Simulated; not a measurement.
Values are calculated unless marked as measured or tabulated.
All-electron atom: Cu2+ in [Ne] 3s2 3p5.75 3d9 4s0.25 (fractional occupations, a model configuration). Level of theory: non-relativistic Kohn-Sham, r2SCAN, spin-polarised, spherical densities, point nucleus; open shells are filled with parallel spins first; meta-GGA in the generalised Kohn-Sham scheme (a radial shooting solver on a logarithmic mesh with Libxc functionals).

Local quantities along the radius. ELF = 1/(1 + alpha^2) is the electron localisation function; alpha = (tau - tau_W)/tau_unif compares the Pauli kinetic energy density with that of the uniform gas (summed over spins).

```
   r/bohr * ELF (the largest magnitude, 1, reaches the edge; | marks zero)
  0.00386 |                                                      *
 0.005027 |                                                      *
 0.006545 |                                                      *
 0.008523 |                                                      *
  0.01119 |                                                      *
  0.01457 |                                                      *
  0.01897 |                                                      *
   0.0247 |                                                      *
  0.03242 |                                                     *
  0.04221 |                                                *
  0.05497 |                                  *
  0.07157 |                 *
  0.09395 |                *
   0.1223 |                              *
   0.1593 |                                          *
   0.2074 |                                           *
   0.2723 |                           *
   0.3545 |          *
   0.4616 |                      *
   0.6011 |                                       *
   0.7827 |                                         *
    1.027 |                                *
    1.338 |                 *
    1.742 |      *
    2.268 |  *
    2.977 | *
    3.877 |*
    5.048 *
    6.573 *
```

On this mesh the ELF has minima near r = 0.082, 0.35 bohr, which separate the shells, and maxima near 0.18 (0.81), 0.69 (0.77).

Cost: the calculation behind this needed 0.12 s of wall time on one thread of Arm Neoverse V2. The host was shared with other jobs, which can slow a run.
